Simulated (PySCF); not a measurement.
[Nd(COT)2]− at several levels of theory

Computed with PySCF 2.14.0 (density fitting, no spin-orbit coupling) at the geometry relaxed with r2SCAN:

```xyz
33
[Nd(COT)2]− (singlet in the valence; each metal's 4f electrons, 3 of them, lie in its core potential, out of spins and levels)
Nd    0.0000    0.0000    0.0000
C     1.7896    0.4811    2.0404
C     0.9252    1.6056    2.0404
C    -0.4811    1.7896    2.0404
C    -1.6056    0.9252    2.0404
C    -1.7896   -0.4811    2.0404
C    -0.9252   -1.6056    2.0404
C     0.4811   -1.7896    2.0404
C     1.6056   -0.9252    2.0404
H     2.8447    0.7648    1.9494
H     1.4708    2.5523    1.9494
H    -0.7648    2.8447    1.9494
H    -2.5523    1.4708    1.9494
H    -2.8447   -0.7648    1.9494
H    -1.4708   -2.5523    1.9494
H     0.7648   -2.8447    1.9494
H     2.5523   -1.4708    1.9494
C     1.7896   -0.4811   -2.0404
C     0.9252   -1.6056   -2.0404
C    -0.4811   -1.7896   -2.0404
C    -1.6056   -0.9252   -2.0404
C    -1.7896    0.4811   -2.0404
C    -0.9252    1.6056   -2.0404
C     0.4811    1.7896   -2.0404
C     1.6056    0.9252   -2.0404
H     2.8447   -0.7648   -1.9494
H     1.4708   -2.5523   -1.9494
H    -0.7648   -2.8447   -1.9494
H    -2.5523   -1.4708   -1.9494
H    -2.8447    0.7648   -1.9494
H    -1.4708    2.5523   -1.9494
H     0.7648    2.8447   -1.9494
H     2.5523    1.4708   -1.9494
```

| level | basis | state | HOMO (eV) | gap (eV) | charge on Nd1 (e) | population of f-type functions on Nd1 (polarisation alone where 4f lies in the core) | dipole about the centre of mass (D) | largest force component (eV/Å) |
| --- | --- | --- | --- | --- | --- | --- | --- | --- |
| r2SCAN | Nd lcecp-1-SVP with ECP49, C def2-SVP, H def2-SVP | singlet | -0.38 | 2.64 | 0.63 | 0.07 | 0.00 | 0.00 |
| M06-L | the same | singlet | -0.38 | 2.55 | 0.80 | 0.07 | 0.00 | 0.10 |
| revPBE | the same | singlet | -0.16 | 2.42 | 0.45 | 0.07 | 0.00 | 0.24 |
| PBE | the same | singlet | -0.22 | 2.38 | 0.32 | 0.07 | 0.00 | 0.22 |

In the lcecp rows the 4f levels are missing from HOMO and gap, and the state counts the valence alone.

Charges are Mulliken's, which hang on the basis. The relaxation used the grid (50, 194), these runs (75, 302) or, all-electron (x2c bases, spin-free X2C Hamiltonian), (99, 590).

**Question.** What does BP86 with Nd lcecp-1-SVP with ECP49, C def2-SVP, H def2-SVP give here?

**Answer.** state singlet, HOMO (eV) -0.31, gap (eV) 2.35, charge on Nd1 (e) 0.27, population of f-type functions on Nd1 (polarisation alone where 4f lies in the core) 0.07, dipole about the centre of mass (D) 0.00, largest force component (eV/Å) 0.26. Time: 35 s on 8 threads of Arm Neoverse V1, with other jobs on the host, from an already converged density.

No frequency check is given that shows the relaxed geometry to be a minimum. An lcecp potential fixes the number of 4f electrons, so in runs with it no electron can move into or out of that shell.
